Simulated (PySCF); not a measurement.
HClSi, triplet, geometry from GFN2-xTB (the spin is typed, not shown lowest); B3LYP/def2-TZVP, IEF-PCM(methanol) run with PySCF.

Here is a job for PySCF.
```python
from pyscf import gto, scf, dft, solvent

mol = gto.Mole()
mol.atom = '''
    Si    0.86727917   -0.23515425    0.57326676
    H     2.08228897   -0.46899386   -0.18104711
    Cl   -0.83671749    0.22124431   -0.46145220
'''
mol.basis = 'def2-tzvp'
mol.spin = 2
mol.verbose = 4
mol.build()

mf = dft.UKS(mol)
mf.xc = 'b3lyp'
mf = mf.PCM()
mf.with_solvent.method = 'IEF-PCM'
mf.with_solvent.eps = 32.613
mf.with_solvent.vdw_scale = 1.0
mf.kernel()
```

Predict the main parts of the log of this PySCF run.


```
PySCF version 2.14.0

[INPUT] verbose = 4
[INPUT] num. atoms = 3
[INPUT] num. electrons = 32
[INPUT] charge = 0
[INPUT] spin (= nelec alpha-beta = 2S) = 2
[INPUT] symmetry False subgroup None
[INPUT] Mole.unit = angstrom
[INPUT] Symbol           X                Y                Z      unit          X                Y                Z       unit  Magmom
[INPUT]  1 Si     0.867279170000  -0.235154250000   0.573266760000 AA    1.638920104840  -0.444377129528   1.083317172717 Bohr   0.0
[INPUT]  2 H      2.082288970000  -0.468993860000  -0.181047110000 AA    3.934955865503  -0.886269949503  -0.342129453544 Bohr   0.0
[INPUT]  3 Cl    -0.836717490000   0.221244310000  -0.461452200000 AA   -1.581166899734   0.418091152518  -0.872018277578 Bohr   0.0

nuclear repulsion = 69.6811288439066
number of shells = 30
number of NR pGTOs = 134
number of NR cGTOs = 80
basis = def2-tzvp
ecp = {}

******** <class 'pyscf.solvent._attach_solvent.PCMUKS'> ********
method = PCMUKS
initial guess = minao
damping factor = 0
level_shift factor = 0
DIIS = <class 'pyscf.scf.diis.CDIIS'>
diis_start_cycle = 1
diis_space = 8
diis_damp = 0
SCF conv_tol = 1e-09
SCF conv_tol_grad = None
SCF max_cycles = 50
direct_scf = True
direct_scf_tol = 1e-13
number electrons alpha = 17  beta = 15
XC library pyscf.dft.libxc version 7.1.2
    S. Lehtola, C. Steigemann, M. J. T. Oliveira, and M. A. L. Marques,  SoftwareX 7, 1–5 (2018)
XC functionals = b3lyp
    P. J. Stephens, F. J. Devlin, C. F. Chabalowski, and M. J. Frisch,  J. Phys. Chem. 98, 11623 (1994)
radial grids:
    Treutler-Ahlrichs [JCP 102, 346 (1995); DOI:10.1063/1.469408] (M4) radial grids

becke partition: Becke, JCP 88, 2547 (1988); DOI:10.1063/1.454033
pruning grids: <function nwchem_prune>
grids dens level: 3
symmetrized grids: False
atomic radii adjust function: <function treutler_atomic_radii_adjust>
small_rho_cutoff = 0
******** <class 'pyscf.solvent.pcm.PCM'> (In testing) ********

WARN: PCM is an experimental feature. It is still in testing.
Features and APIs may be changed in the future.

lebedev_order = 29 (302 grids per sphere)
eps = 32.613
frozen = False
Set gradient conv threshold to 3.16228e-05
tot grids = 47872
PCM E_diel = -0.000845149087262073
Solvent Energy = -0.000845149087262073
init E= -750.35292399121

PCM E_diel = -0.00528974093556026
Solvent Energy = -0.00528974093556026
cycle= 1 E= -750.272095035012  delta_E= 0.0808  |g|= 0.161  |ddm|= 1.16
PCM E_diel = -0.00207122671251627
Solvent Energy = -0.00207122671251627
cycle= 2 E= -750.272425748927  delta_E= -0.000331  |g|= 0.18  |ddm|= 0.395
PCM E_diel = -0.0029112631432784
Solvent Energy = -0.0029112631432784
cycle= 3 E= -750.288308083723  delta_E= -0.0159  |g|= 0.0193  |ddm|= 0.174
PCM E_diel = -0.00282087932993181
Solvent Energy = -0.00282087932993181
cycle= 4 E= -750.288483536941  delta_E= -0.000175  |g|= 0.00497  |ddm|= 0.0218
PCM E_diel = -0.00284837198234111
Solvent Energy = -0.00284837198234111
cycle= 5 E= -750.288508479395  delta_E= -2.49e-05  |g|= 0.00159  |ddm|= 0.0119
PCM E_diel = -0.0028347666676855
Solvent Energy = -0.0028347666676855
cycle= 6 E= -750.288510749943  delta_E= -2.27e-06  |g|= 0.000352  |ddm|= 0.00277
PCM E_diel = -0.00283416260522095
Solvent Energy = -0.00283416260522095
cycle= 7 E= -750.288510962543  delta_E= -2.13e-07  |g|= 0.000171  |ddm|= 0.000959
PCM E_diel = -0.00283549554100084
Solvent Energy = -0.00283549554100084
cycle= 8 E= -750.288510989623  delta_E= -2.71e-08  |g|= 3.75e-05  |ddm|= 0.000283
PCM E_diel = -0.0028351104328243
Solvent Energy = -0.0028351104328243
cycle= 9 E= -750.288510991695  delta_E= -2.07e-09  |g|= 5.63e-06  |ddm|= 0.000104
PCM E_diel = -0.00283502893320251
Solvent Energy = -0.00283502893320251
cycle= 10 E= -750.288510991748  delta_E= -5.38e-11  |g|= 2.08e-06  |ddm|= 1.69e-05
PCM E_diel = -0.00283503376755115
Solvent Energy = -0.00283503376755115
Extra cycle  E= -750.288510991752  delta_E= -3.98e-12  |g|= 1.23e-06  |ddm|= 4.74e-06
converged SCF energy = -750.288510991752  <S^2> = 2.0026467  2S+1 = 3.0017639
```
